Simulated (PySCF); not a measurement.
A PySCF script (with the pyscf-properties extension) for the NMR shieldings of `C(C)O[SiH2][O][GeH2][GeH3]`, C2H12Ge2O2Si, on a GFN2-xTB geometry:

```python
import basis_set_exchange as bse
import numpy as np
from pyscf import gto, dft
from pyscf.prop import nmr

atoms = """
C    -1.610299    0.975107    1.813516
C    -1.575970    0.803902    0.302311
O    -0.545458   -0.054788   -0.108749
Si   -0.611425   -1.690897   -0.045580
O     0.768349   -2.171799   -0.711430
Ge    2.134483   -1.243574   -1.365336
Ge    1.773340    1.083503   -1.039483
H    -1.844030    0.028376    2.292762
H    -0.640492    1.315276    2.167871
H    -2.364971    1.708095    2.085687
H    -1.387664    1.770794   -0.177019
H    -2.537957    0.416490   -0.051788
H    -1.723847   -2.149110   -0.873876
H    -0.627717   -2.163821    1.336666
H     2.193158   -1.759445   -2.794949
H     3.299542   -1.895821   -0.637967
H     1.642623    1.530514    0.384807
H     0.650452    1.679754   -1.833330
H     2.998080    1.826695   -1.539278
"""
names = dict.fromkeys(["C", "O", "Si", "Ge", "H"], "pcSseg-1")
basis = {el: gto.basis.parse(bse.get_basis(n, elements=[el], fmt="nwchem")) for el, n in names.items()}
mol = gto.M(atom=atoms, basis=basis, charge=0, verbose=0)
mf = dft.RKS(mol, xc="PBE0")
mf.grids.level = 2
mf.grids.alignment = dft.numint.BLKSIZE   # the property module wants whole blocks of grid points
mf.conv_tol = 1e-9
mf.kernel()

calc = nmr.RKS(mf)   # GIAO
C = mf.mo_coeff
Co = C[:, mf.mo_occ > 0]
resp = mf.gen_response(singlet=True, hermi=2)
def vind(x):   # induced exchange potential for any number of trial vectors
    d = np.einsum("pi,xij,qj->xpq", C, 2 * x.reshape(-1, C.shape[1], Co.shape[1]), Co, optimize=True)
    return np.einsum("xpq,pi,qj->xij", resp(d - d.transpose(0, 2, 1)), C, Co, optimize=True).ravel()
mo1, _ = nmr.rhf.solve_mo1(calc, with_cphf=vind)
sigma = calc.kernel(mo1)
for i, s in enumerate(sigma):   # ppm
    w = np.linalg.eigvalsh((s + s.T) / 2)
    print("%2d %-2s iso %8.1f  s11 %8.1f  s22 %8.1f  s33 %8.1f" % (i, mol.atom_pure_symbol(i), w.mean(), *w))
```

Question: Give the expected output.

Answer: 
```
 0 C  iso    166.8  s11    149.3  s22    166.9  s33    184.1
 1 C  iso    128.4  s11     94.0  s22    123.1  s33    168.0
 2 O  iso    268.3  s11    221.9  s22    272.6  s33    310.3
 3 Si iso    379.8  s11    356.7  s22    372.4  s33    410.3
 4 O  iso    318.5  s11    247.2  s22    311.6  s33    396.9
 5 Ge iso   1383.8  s11   1228.1  s22   1310.2  s33   1613.2
 6 Ge iso   1661.2  s11   1637.8  s22   1648.6  s33   1697.3
 7 H  iso     30.3  s11     25.9  s22     29.3  s33     35.6
 8 H  iso     30.2  s11     25.9  s22     30.3  s33     34.4
 9 H  iso     30.7  s11     26.8  s22     27.3  s33     38.1
10 H  iso     27.7  s11     22.2  s22     28.8  s33     32.0
11 H  iso     27.9  s11     22.7  s22     27.4  s33     33.5
12 H  iso     26.7  s11     23.0  s22     24.3  s33     32.8
13 H  iso     26.5  s11     22.3  s22     25.1  s33     32.2
14 H  iso     26.1  s11     19.2  s22     21.6  s33     37.4
15 H  iso     26.1  s11     19.2  s22     21.6  s33     37.4
16 H  iso     27.9  s11     20.6  s22     24.6  s33     38.5
17 H  iso     27.9  s11     21.1  s22     24.4  s33     38.3
18 H  iso     28.4  s11     21.3  s22     22.3  s33     41.7
```

These numbers come from an equivalent density-fitted implementation of the same equations, which agrees with the script to about 0.01 ppm for H and up to a few tenths of a ppm for heavy atoms, so last digits may differ.

Relativistic effects, spin–orbit coupling among them, are left out; they matter for Ge and for the light atoms bonded to it.

Size and cost of the density-fitted run: 234 basis functions, 100 s wall time on 1 thread of an Arm Neoverse N1, shared host; peak memory 1.1 GiB.
